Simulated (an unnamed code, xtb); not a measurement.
One start, two levels: CH9NSi2, drawn as C[Si@H](N)[SiH3].

```xyz
13

C     -1.1104    -0.2536     1.4143
Si     0.1426     1.2837    -1.2865
N      1.4270    -1.3274     0.2641
Si    -0.1610    -0.6156    -0.1512
H     -1.2630    -1.1955     1.9799
H     -2.0953     0.1865     1.1554
H     -0.5369     0.4635     2.0368
H      0.9026     2.2286    -0.4552
H      0.8906     1.0001    -2.5201
H     -1.1655     1.8649    -1.6227
H      1.9378    -1.4708    -0.6355
H      1.9541    -0.6010     0.7981
H     -0.9227    -1.5635    -0.9774
```
Charge 0, spin multiplicity 1.

With GFN2-xTB as run in xtb 6.7.1 the first stationary point (minimum) lies 35.37 kJ/mol below the start; the intended bonds are there; point group C1.

Problem. What does PBE0/def2-TZVP, restricted in the unnamed code give from the same start?

Solution. The same connectivity: the first stationary point (minimum) lies 26.95 kJ/mol below the start; the intended bonds are there; point group C1.
Bonds (Å): C1–Si4 1.870, C1–H5 1.093, C1–H6 1.093, C1–H7 1.093, Si2–Si4 2.358, Si2–H8 1.493, Si2–H9 1.491, Si2–H10 1.492, N3–Si4 1.731, N3–H11 1.008, N3–H12 1.009, Si4–H13 1.491; angles (°): Si4–C1–H5 110.3, Si4–C1–H6 110.8, Si4–C1–H7 111.1, H5–C1–H6 108.6, H5–C1–H7 108.2, H6–C1–H7 107.7, Si4–Si2–H8 110.6, Si4–Si2–H9 111.0, Si4–Si2–H10 112.5, H8–Si2–H9 107.3, H8–Si2–H10 107.5, H9–Si2–H10 107.8, Si4–N3–H11 118.4, Si4–N3–H12 119.3 (the first ones only). PBE0: Another start of this set ends 47.3 kJ/mol lower at this level (C[SiH2]N[SiH3]; C1). Bonds are judged by distance (1.2 times the sum of covalent radii, 1.32 for bridging hydrogen, 1.5 where pieces are held stiffly; atoms across a flat four-ring of two O, N, S or halogen bridges, and doubly bridged s-block atoms, are not joined).
